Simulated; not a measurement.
All-electron atom: Ne2+ in [He] 2s2 2p4. Calculated with a radial shooting solver on a logarithmic mesh with Libxc functionals: non-relativistic Kohn-Sham, MS2 meta-GGA, spin-unpolarised, spherical densities, point nucleus; meta-GGA in the generalised Kohn-Sham scheme.

Normalised radial functions P(r) = r R(r), r in bohr:

```
   r/bohr * 1s, o 2s, + 2p (the largest magnitude, 2.27, reaches the edge; | marks zero, & curves that meet)
 0.009213                             + o   *
  0.01249                             + o     *
  0.01692                             +  o      *
  0.02293                             +  o         *
  0.03133                             +   o            *
  0.04246                             |+   o              *
  0.05755                             |+    o                 *
  0.07799                             | +   o                   *
   0.1057                             |  +  o                    *
   0.1433                             |   &                    *
   0.1942                             |o    +              *
   0.2631                          o  |       +      *
   0.3566                     o       |       *  +
   0.4833                 o           |   *       +
   0.6603               o             |*           +
   0.8948                 o           *          +
    1.213                     o       *       +
    1.644                         o   *   +
    2.228                            o* +
    3.019                             &
```

1s: eigenvalue -885.60 eV, 0 radial nodes, <r> = 0.158 bohr, 90 % of the charge inside 0.282 bohr. 2s: eigenvalue -80.142 eV, 1 radial node at r = 0.218 bohr, <r> = 0.826 bohr, 90 % of the charge inside 1.30 bohr. 2p: eigenvalue -55.089 eV, 0 radial nodes, <r> = 0.812 bohr, 90 % of the charge inside 1.37 bohr.

The calculation behind this took 0.03 s on one thread of Intel Xeon Platinum 8559C. The host was shared, so the time is rough.
